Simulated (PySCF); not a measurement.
BaF₂ (SMILES [F][Ba][F]), singlet, geometry from GFN2-xTB (such geometries of metal compounds can be far from the true shape) (core potentials on Ba).

Here is a job for PySCF.
```python
from pyscf import gto, scf, dft

mol = gto.M(
    atom='''
Ba    0.186502    0.201273    0.186544
F    -0.800480    0.585927   -1.667966
F    -0.359974   -1.838290    0.507245
''',
    basis='def2-svp',
    ecp={'Ba': 'def2-svp'},
    charge=0,
    spin=0,
    verbose=4,
)

mf = dft.RKS(mol)
mf.xc = 'wb97x_v'
mf.kernel()
```

Problem. What does this run give for the HOMO-LUMO gap, total energy, number of basis functions, Mulliken (on the basis functions themselves) charges in atom order, dipole moment, nuclear repulsion energy?

Solution. 
```
Property                                                                                   Value
------------------------------------------------------------------  ----------------------------
HOMO-LUMO gap                                                                           10.22 eV
total energy                                                                        -225.0279 Eh
number of basis functions                                                                     51
Mulliken (on the basis functions themselves) charges in atom order  Ba1 1.12, F2 -0.56, F3 -0.56
dipole moment                                                                             7.76 D
nuclear repulsion energy                                                              57.6409 Eh
```
